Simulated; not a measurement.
Results of a calculation; reference values are marked as such.
Species: Yb2+. Configuration: [Xe] 4f14. Level of theory: scalar-relativistic Kohn-Sham, PBEsol, spin-polarised, spherical densities, finite nucleus; Fermi nuclear charge, rms radius 5.3108 fm (a radial shooting solver on a logarithmic mesh with Libxc functionals).

Unscreened Slater integrals over Kohn-Sham orbitals (eV). They are taken over the spin-up orbitals. Empty in this configuration: 6s.

F0(4f,4f): 33.141
F2(4f,4f): 15.276
F4(4f,4f): 9.4983
F6(4f,4f): 6.8100
F0(4f,5p): 20.475
F2(4f,5p): 6.8474
G2(4f,5p): 3.7002
G4(4f,5p): 2.7958
F0(4f,5s): 23.433
G3(4f,5s): 4.3851
F0(4f,6s): 9.8589
G3(4f,6s): 0.40455
F0(5p,5p): 17.048
F2(5p,5p): 9.1347
F0(5p,5s): 18.423
G1(5p,5s): 12.170
F0(5p,6s): 9.3455
G1(5p,6s): 0.82728
F0(5s,5s): 20.284
F0(5s,6s): 9.5269
G0(5s,6s): 0.43016
F0(6s,6s): 7.5780

Timing: the calculation behind this took 0.39 s on one thread of Arm Neoverse N1. The host was shared with other jobs.
